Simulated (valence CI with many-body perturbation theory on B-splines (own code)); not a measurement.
Level structure of Mc⁷⁵⁺

Method: configuration interaction combined with many-body perturbation theory (CI+MBPT): four valence electrons over a frozen Dirac-Fock core [Kr], radial functions for each j: 9 s, 9 p, 10 d, 8 f, 5 g, 3 h, 1 i, with the one-electron correlation potential Σ1, the two-electron term Σ2, the three-electron term Σ3, Breit, model QED; selected CI, second order for the rest (own B-spline code, finite nucleus).

No measured spectrum was set against this ion. As an estimate, large intervals hold to a few tenths of a per cent, small ones and those within an open d or f shell to about a per cent. The list stops below the first excitations out of the core. Only levels of the ground parity were solved; by the run's estimate the other parity begins above the list, which can be wrong where configurations are misplaced. The start configuration was taken from a lighter ion of the sequence.

Levels 1 to 5 of 5, with energies above the lowest level, (4d3/2^4) J=0. "Leading %" is the weight of the configuration and term that name the level; weights of strongly mixed levels are sums over their largest components and can fall short. In the jj column 3d3/2^4 stands for four electrons in 3d with j = 3/2. Lifetimes count E1, E2, E3, M1 and M2 decay at the calculated energies, and are blank where another channel may lead or the interval is too uncertain; long ones can be off by a factor of two.

| No. | Configuration | Term | J | E (eV) | Leading % | Second component | Lifetime | g | Leading jj |
| --- | --- | --- | --- | --- | --- | --- | --- | --- | --- |
| 1 | 4d4 | 3P | 0 | 0.00 | 62 | 21 % 4d4 5D |  |  | 4d3/2^4 (100 %) |
| 2 | 4d4 | 5D | 1 | 174.16 | 51 | 49 % 4d4 3P | 16.3 ns | 1.488 | 4d3/2^3 4d5/2 (100 %) |
| 3 | 4d4 | 1G | 4 | 183.09 | 28 | 27 % 4d4 3F |  | 1.041 | 4d3/2^3 4d5/2 (100 %) |
| 4 | 4d4 | 1D | 2 | 186.26 | 22 | 21 % 4d4 3D | 5.42 μs | 1.157 | 4d3/2^3 4d5/2 (100 %) |
| 5 | 4d4 | 3F | 3 | 188.21 | 33 | 20 % 4d4 3G |  | 1.077 | 4d3/2^3 4d5/2 (100 %) |

The ionisation energy to 4d3 2D_3/2 of the next ion comes out as 6034.7 eV. All 5 levels together are meant to be complete up to 263.82 eV.

Cost: the calculation behind this took 63 s (wall time) on one thread of Arm Neoverse V2. The host was shared with other jobs, which can slow a run.
